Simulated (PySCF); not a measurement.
Ga(H)(F)2(HOMe) (CH₅F₂GaO), SMILES CO.[F][GaH][F] (of its parts, which are bonded in the computed structure), neutral, multiplicity 1. The structure is a stationary point at PBE-D3(BJ)/def2-SVP. The structure was generated by enumeration; whether it is a known compound was not checked.

The numbers are results of PBE-D3(BJ)/def2-SVP in PySCF, not measurements.

Harmonic wavenumbers (cm⁻¹): 93, 111, 140, 183, 212, 225, 330, 518, 562, 619, 656, 735, 1011, 1073, 1138, 1304, 1408, 1412, 1436, 2006, 2983, 3089, 3106, 3509. Rotational constants (GHz): 4.109, 2.524, 1.971; symmetry number 1.

Problem. Work out the zero-point energy and the ideal-gas rigid-rotor harmonic-oscillator thermochemistry at 298.15 K and 1 atm.

Solution. ZPE = ½ Σ hcν = ½ × 27860 cm⁻¹ = 39.83 kcal/mol. H − E(el) = 45.37 kcal/mol. Entropy in cal/(mol K): translation 40.74, rotation 27.16, vibration 19.62, total 87.51. G − E(el) = 19.27 kcal/mol. Cp = 27.23 cal/(mol K). Modes under 150 cm⁻¹ make the vibrational entropy uncertain.
